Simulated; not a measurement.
Reactions of `B[SiH]1CC1=C`.

Isolated molecules relaxed with PBE0-D4/def2-TZVP; ΔE leaves out vibrations. CCSD(T)/CBS is the MP2 limit (def2-TZVPP, def2-QZVPP) plus CCSD(T) − MP2 in def2-TZVPP, frozen cores. This one scheme is used for every species, atoms too. Open shells (•) are unrestricted, without spin–orbit coupling. Spin–orbit coupling would lower the free atoms: a little for B, C, Si. Bonds to Ge are less sure, by a few kJ/mol each and by 10 to 20 or more in all where they break to atoms, as the def2 sets lack core-valence functions. Scalar relativity is left out up to krypton. One conformer a species, not always the lowest. Close contacts that the SMILES don't draw, and that count in the energies: H···Al 2.02 Å in `B[NH][Al]([F])[SH]`.

Question: Order these by ΔE at CCSD(T)/CBS, lowest first. (Best estimate.)
A. `B[SiH]1CC1=C` → `B[SiH](C)C#C`
B. `B[SiH]1CC1=C` + `[NH2][Al]([F])[SH]` → `B[NH][Al]([F])[SH]` + `C=C1C[SiH2]1`
C. `B[SiH]1CC1=C` → B• + 3 C• + 7 H• + Si•
D. `B[SiH]1CC1=C` + dimethyl ether → `BCOC` + `C=C1C[SiH2]1`
E. `B[SiH]1CC1=C` → `C#CB[SiH2]C`
F. `B[SiH]1CC1=C` + `S[CH2][GeH3]` → `BS[CH2][GeH3]` + `C=C1C[SiH2]1`
G. `B[SiH]1CC1=C` + fluoromethane → `C=C1C[SiH]1CF` + BH₃

Answer: B (-126.9 kJ/mol), F (-112.0 kJ/mol), E (-92.2 kJ/mol), A (-68.0 kJ/mol), D (-4.2 kJ/mol), G (+24.3 kJ/mol), C (+4491.2 kJ/mol).

Largest T1 diagnostic: 0.016, for `B[SiH]1CC1=C`.

Wall-clock times of runs on species here (4 to 13 atoms): PBE0-D4/def2-TZVPP single point (13 runs), 0.45 to 4.4 s each; MP2/def2-QZVPP single point (11 runs), 7 to 37 s each; PBE0-D4/def2-TZVP relaxation (13 runs), 2 to 62 s each; PBE0-D4/def2-TZVP vibrational analysis (8 runs), 3.5 s to 2.5 min each. They ran on 2 to 4 threads of various AMD EPYC, Arm Neoverse and Intel Xeon processors (where recorded). Some hosts were shared, and the program was a development build.
